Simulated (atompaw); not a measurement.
## Reading a pseudo-wave (nobelium)

Columns: radius, all-electron u(r) and pseudo u(r) of the 6p shell (level -26.17 eV) of nobelium in the configuration [Xe] 4f14 5d10 5f14 6s2 6p6 6d1 7s1 7p0; LDA (PW92), scalar-relativistic, PAW (atompaw) scheme, atompaw 4.2.0.5.

```tsv
r (bohr)	all-electron	pseudo
0.115	-0.1912	0.0177
0.231	0.3335	0.0699
0.346	-0.0653	0.1515
0.462	-0.4528	0.2573
0.577	-0.4205	0.3770
0.692	-0.1301	0.5021
0.808	0.2224	0.6242
0.923	0.5217	0.7320
1.038	0.7356	0.8194
1.154	0.8662	0.8815
1.269	0.9266	0.9146
1.385	0.9361	0.9193
1.500	0.9105	0.8982
1.615	0.8627	0.8563
1.731	0.8013	0.7990
1.846	0.7340	0.7336
1.962	0.6645	0.6645
2.077	0.5969	0.5969
2.192	0.5325	0.5325
2.308	0.4719	0.4719
2.423	0.4167	0.4167
2.538	0.3666	0.3666
2.654	0.3211	0.3211
2.769	0.2808	0.2808
2.885	0.2448	0.2448
3.000	0.2132	0.2132
```

(1) How many radial nodes do the two functions have?

(2) At about which radius was the pseudo-wave matched?

(3) Where does each function peak?

(4) Is the pseudo-wave norm-conserving?

Results:

(1) The all-electron 6p function has n − l − 1 = 4 (the table is too coarse to show those close to the nucleus); the pseudo-wave has 0, since the states of the same l below it are removed with the core.

(2) 2.10 bohr. The columns agree to 0.0005 from 1.85 bohr on; several derivatives are matched, so the curves merge somewhat inside the radius.

(3) Outermost all-electron maximum near 1.39 bohr, pseudo maximum near 1.39 bohr (to the table’s step).

(4) No, it belongs to a PAW set: the norm inside the radius is not constrained, and the difference is carried by the augmentation charge.

Run time: the atompaw run behind this took 69 s of wall time on one thread (processor not recorded).
